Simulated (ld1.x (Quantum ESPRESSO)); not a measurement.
LDA (PZ) ultrasoft dataset for lithium, non-relativistic all-electron reference.

lithium (Li), ultrasoft, made with ld1.x (Quantum ESPRESSO) 7.5 (LDA (PZ), non-relativistic). Core none, reference 1s2 2s0.5 2p0 (charge +0.5). Waves: 1s (bound): rcut 0.90, rcutus 1.20 bohr; 2s (bound): rcut 0.90, rcutus 1.20 bohr; 2p (bound, empty): rcut 3.25, rcutus 4.25 bohr; 2p channel at 0.75 Ry: rcut 3.25, rcutus 4.25 bohr; 3d channel at -0.2 Ry: rcut 4.50, rcutus 4.90 bohr. Local part: all-electron potential smoothed inside 4.65 bohr (lloc = -1). Core correction: none. Augmentation charge: PSQ, radius 0.70 bohr.

Results:

| Item | Value |
| --- | --- |
| Cutoffs needed | 45 Ry and 60 Ry (the cutoffs (Ry, on a coarse ladder) from which the occupation-weighted sum of valence levels, in a spherical-Bessel basis at the reference potential, stays within 10 and 1 mRy of its value at 400 Ry) |
| Ghost test | no extra level below or beside the all-electron valence levels (s, p, d, f tested) (spherical-Bessel basis up to 400 Ry, 20 bohr box) |
| Configuration tests | test run stopped at test 3 of 6 (negative rho), 2 before it not solved; not counted: 1s2 2s1 2p0 (solver errors, printed error -68.5 eV); 1s2 2s0 2p0 (solver errors, printed error -73.7 eV) |
| Lowest eigenvalue of the overlap operator | 0.27 (p channel) |
| Density cutoff estimated by the generator | 752 Ry |

Generation and tests took about 1.5 s on one core of a shared server CPU.
